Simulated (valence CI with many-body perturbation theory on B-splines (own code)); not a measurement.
Results of a calculation; reference values are marked as such.
Fl¹⁰⁺: magnetic and hyperfine properties of the levels

Method: configuration interaction combined with many-body perturbation theory (CI+MBPT): four valence electrons over a frozen Dirac-Fock core [Rn] 5f14, radial functions for each j: 9 s, 9 p, 10 d, 8 f, 5 g, 3 h, 1 i, with the one-electron correlation potential Σ1, the two-electron term Σ2, the three-electron term Σ3, Breit, model QED; selected CI, second order for the rest, scaled by the run's own slope (own B-spline code, finite nucleus).

No measured levels were compared; by estimate terms of the open shell hold to 2 to 4 % of their energy, and close levels can change places. Core correlation moves these levels by up to 15000 cm⁻¹, and in measured spectra 5 to 20 % of such shifts remained as error; rates that hang on mixing are uncertain with them. The start configuration was taken from a lighter ion of the sequence.

A/g_I is the dipole constant over the nuclear g factor μ/I (μ in nuclear magnetons, uniformly magnetised nucleus), B/Q the quadrupole constant per barn. Both hold the static response of the core; the bare values leave it out. Large factors of s and p1/2 electrons are usually good to 5 to 10 %; those of open d and f shells near neutrality can be off by tens of per cent, and small factors of p3/2, d and f electrons come from cancelling terms and can be off by a factor of two or in sign, in half-filled shells by more. B is blank for J = 1/2, where it vanishes, and for nearly pure S terms. Energies count from the lowest level. Levels with J = 0 are left out.

Levels are named by their leading jj configuration (3d3/2^4 stands for four electrons in 3d with j = 3/2), which in mixed levels can hold well under half, so a name can repeat and another be missing. Letters in brackets count levels of one name in rising energy.

```csv
Level,E (eV),g,A/g_I (MHz),A/g_I bare,B/Q (MHz/b),B/Q bare
(6d3/2^3 6d5/2) J=1,4.745,1.500,-4120,-936,1130,857
(6d3/2^3 6d5/2) J=2,6.459,1.253,-1610,1870,4090,3330
(6d3/2^3 6d5/2) J=4,6.489,1.084,712,3520,-397,-1370
(6d3/2^3 6d5/2) J=3,6.993,1.160,-582,2930,3230,2260
(6d3/2^2 6d5/2^2) J=2 [a],10.893,1.216,-280,617,2470,2420
(6d3/2^2 6d5/2^2) J=4 [a],11.193,1.156,-101,2700,-2100,-2460
(6d3/2^2 6d5/2^2) J=3 [a],11.339,1.156,117,2130,918,813
(6d3/2^2 6d5/2^2) J=5,12.018,1.086,1010,3200,3240,2470
(6d3/2^2 6d5/2^2) J=1,12.236,1.136,-1670,2430,740,492
(6d3/2^2 6d5/2^2) J=6,12.518,1.082,860,3410,4120,3050
(6d3/2^2 6d5/2^2) J=3 [b],12.923,1.093,740,3910,899,692
(6d3/2^2 6d5/2^2) J=2 [b],12.991,1.114,1450,4010,1880,1500
(6d3/2^2 6d5/2^2) J=4 [b],13.068,1.035,1430,3540,-899,-542
(6d3/2^2 6d5/2^2) J=2 [c],14.613,0.987,2600,5390,-736,-858
(6d3/2^2 6d5/2^2) J=4 [c],15.197,1.211,-973,2230,6700,5800
(6d3/2^2 6d5/2^2) J=2 [d],16.541,1.177,-294,3240,-2430,-1900
(6d3/2 6d5/2^3) J=4 [a],17.375,1.147,645,2420,-4080,-3890
(6d3/2 6d5/2^3) J=3 [a],17.376,1.179,279,1760,799,1210
(6d3/2 6d5/2^3) J=1 [a],17.968,0.927,3260,2520,1210,706
(6d3/2 6d5/2^3) J=5,18.208,1.146,500,2990,-2540,-2300
(6d3/2 6d5/2^3) J=6,18.431,1.083,1100,3170,5920,5460
(6d3/2 6d5/2^3) J=2 [a],19.000,1.041,1620,3870,3130,2170
(6d3/2 6d5/2^3) J=3 [b],19.368,1.091,1080,3260,1830,2330
(6d3/2 6d5/2^3) J=1 [b],20.932,1.326,-12000,-7720,-2370,-1800
(6d3/2 6d5/2^3) J=3 [c],21.072,1.068,1300,3500,4970,4000
(6d3/2^3 7s) J=1,21.190,0.382,-90000,-83200,-2540,-2280
(6d3/2 6d5/2^3) J=4 [b],21.319,1.051,1950,3960,5470,5150
(6d3/2 6d5/2^3) J=2 [b],21.644,1.129,5900,8070,-6230,-5130
(6d3/2^3 7s) J=2,21.976,1.097,91600,86500,-4930,-4530
(6d5/2^4) J=4,24.515,1.163,614,2600,-4590,-3560
(6d5/2^4) J=2,25.656,1.077,1040,1760,2470,1670
(6d3/2^2 6d5/2 7s) J=3 [a],26.133,1.232,54600,52400,-2000,-2230
(6d3/2^2 6d5/2 7s) J=2 [a],26.473,1.276,27400,27900,769,393
(6d3/2^2 6d5/2 7s) J=1 [a],27.095,1.866,77600,74800,1260,830
(6d3/2^2 6d5/2 7s) J=4 [a],27.451,1.172,31100,31200,2860,1770
(6d3/2^2 6d5/2 7s) J=5,27.894,1.176,44100,43300,4600,3160
```

The run behind this needed 5.8 min on one thread of Intel Xeon at 2.3 GHz. The host was shared with other jobs.
